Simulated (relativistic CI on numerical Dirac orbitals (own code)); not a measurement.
**Sensitivity of the levels of Rf³³⁺ to α and to the nuclear radius**

Calculated at this level of theory: Dirac-Coulomb-Breit CI, KLI orbitals optimised for each configuration, derivatives by finite differences, unscaled Slater integrals, QED left out (own radial code, finite nucleus).

Configuration list (outside the closed core [Kr] 4d10 4f14): 5s²5p⁶5d³, 5s²5p⁶5d²5f, 5s²5p⁵5d⁴, 5s²5p⁶5d5f², 5s²5p⁶5d²6s, 5s5p⁶5d⁴, 5s²5p⁶5d5f6s, 5s²5p⁶5d²6p. Levels of other configurations are missing.

With x = (α/α₀)² − 1 an excitation energy changes as ω = ω₀ + qx; K = 2q/ω₀ is the relative enhancement. Terms are leading LS components, so labels can repeat. The field-shift factor is F = δν/δ⟨r²⟩ for the transition from the lowest level.

Lowest level 5s²5p⁶5d³ ⁴F3/2.

| Level | ω₀ (cm⁻¹) | q (cm⁻¹) | K | F (GHz/fm²) |
| --- | --- | --- | --- | --- |
| 5s²5p⁶5d³ ⁴F5/2 | 180949 | 204500 | 2.26 | 43.5 |
| 5s²5p⁶5d³ ⁴P3/2 | 193709 | 202400 | 2.09 | 43.1 |
| 5s²5p⁶5d³ ⁴P1/2 | 206634 | 203400 | 1.97 | 43.1 |
| 5s²5p⁶5d³ ²G7/2 | 207688 | 206400 | 1.99 | 44.5 |
| 5s²5p⁶5d³ ²H9/2 | 209013 | 203100 | 1.94 | 45.6 |
| 5s²5p⁶5d³ ²D5/2 | 261962 | 210800 | 1.61 | 46 |
| 5s²5p⁶5d³ ⁴F7/2 | 383526 | 407200 | 2.12 | 88.1 |
| 5s²5p⁶5d³ ⁴F9/2 | 397102 | 409600 | 2.06 | 90.2 |
| 5s²5p⁶5d³ ⁴P3/2 | 403883 | 408800 | 2.02 | 86.4 |
| 5s²5p⁶5d³ ²P1/2 | 411213 | 408800 | 1.99 | 89.8 |
| 5s²5p⁶5d³ ⁴P5/2 | 413724 | 405500 | 1.96 | 83.6 |
| 5s²5p⁶5d³ ²H11/2 | 421847 | 408200 | 1.94 | 92.3 |
| 5s²5p⁶5d³ ²D5/2 | 436668 | 412500 | 1.89 | 86.8 |

At this charge energies of transitions that change n are usually good to better than 1 %, and those within a shell (Δn = 0) to a few per cent. Terms inside the open d or f shell come out 10 to 20 % too wide with unscaled integrals.
